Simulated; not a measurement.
Reactions of C$_{3}$H$_{9}$AlS, SMILES `C[CH2][Al]([CH3])[SH]`.

Gas-phase electronic energies from the program, PBE0-D4/def2-TZVP geometries. CCSD(T)/CBS is the MP2 limit (def2-TZVPP, def2-QZVPP) plus CCSD(T) − MP2 in def2-TZVPP, frozen cores. This one scheme is used for every species. DFT in def2-TZVPP. Open shells (•) are unrestricted, without spin–orbit coupling. Each species was taken in one conformer, which may not be the lowest.

```json
{"reaction": "`C[CH2][Al]([CH3])[SH]` + `BO` → `BOCC` + `[CH3][AlH][SH]`", "ωB97X-V (kJ/mol)": "58", "CCSD(T)/CBS(def2) (kJ/mol)": "66"}
{"reaction": "`C[CH2][Al]([CH3])[SH]` + H–F → `C[CH2][Al]([CH3])[F]` + H₂S", "ωB97X-V (kJ/mol)": "-74", "CCSD(T)/CBS(def2) (kJ/mol)": "-67"}
{"reaction": "`C[CH2][Al]([CH3])[SH]` + CH₃OH → `C[CH2][Al]([SH])[O]C` + CH₄", "ωB97X-V (kJ/mol)": "-140", "CCSD(T)/CBS(def2) (kJ/mol)": "-139"}
{"reaction": "`C[CH2][Al]([CH3])[SH]` + H₂ → `[CH3][AlH][SH]` + `CC`", "ωB97X-V (kJ/mol)": "-35", "CCSD(T)/CBS(def2) (kJ/mol)": "-29"}
{"reaction": "`C[CH2][Al]([CH3])[SH]` → `[CH2]` (triplet) + `C[CH2][AlH][SH]`", "ωB97X-V (kJ/mol)": "489", "CCSD(T)/CBS(def2) (kJ/mol)": "481"}
{"reaction": "`C[CH2][Al]([CH3])[SH]` → `C[CH2][Al][CH3]`• + `[SH]`•", "ωB97X-V (kJ/mol)": "426", "CCSD(T)/CBS(def2) (kJ/mol)": "429"}
{"reaction": "`C[CH2][Al]([CH3])[SH]` + H₂ → `C[CH2][AlH][SH]` + CH₄", "ωB97X-V (kJ/mol)": "-26", "CCSD(T)/CBS(def2) (kJ/mol)": "-22"}
{"reaction": "`C[CH2][Al]([CH3])[SH]` + H–F → `[CH3][Al]([F])[SH]` + `CC`", "ωB97X-V (kJ/mol)": "-203", "CCSD(T)/CBS(def2) (kJ/mol)": "-198"}
{"reaction": "`C[CH2][Al]([CH3])[SH]` + H₂S → `[CH3][Al]([SH])[SH]` + `CC`", "ωB97X-V (kJ/mol)": "-127", "CCSD(T)/CBS(def2) (kJ/mol)": "-128"}
{"reaction": "`C[CH2][Al]([CH3])[SH]` + H₂O → `C[CH2][Al]([CH3])[OH]` + H₂S", "ωB97X-V (kJ/mol)": "-19", "CCSD(T)/CBS(def2) (kJ/mol)": "-14"}
```

Largest T1 diagnostic: 0.014, for `BO`.

Wall times of runs on species here (2 to 15 atoms): PBE0-D4/def2-TZVPP single point (20 runs), 0.05 to 8.5 s each on 2 to 4 threads, plus one NVIDIA H100 GPU for one of the runs; PBE0-D4/def2-TZVP vibrational analysis (18 runs), 0.15 s to 6.4 min each on 2 to 4 threads. They ran on various AMD EPYC, Arm Neoverse and Intel Xeon processors (where recorded). Some hosts and some GPUs were shared with other jobs. The program was a development build.
